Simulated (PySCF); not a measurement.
Vertical excitations of a molecule C₄H₃NO from TDDFT-PBE/def2-SVPD in PySCF, as energy in eV (oscillator strength): 4.89 (0.001), 4.89 (0.101), 6.27 (0.003), 6.32 (0.000), 6.41 (0.194), 6.63 (0.007), 6.73 (0.000), 6.77 (0.002), 6.90 (0.000), 7.12 (0.009). Lowest triplet (TDA): 3.10 eV. Coordinates come from a B3LYP-D3(BJ)/def2-SVP optimisation. One conformer was computed; it need not be the lowest.

Problem. Pick the molecule that these values belong to.
(A) N#CC1=CCO1
(B) C#C/C=N/C=O
(C) O=C1C=CC=N1
(D) C#CC1=NCO1

Solution. A, N#CC1=CCO1
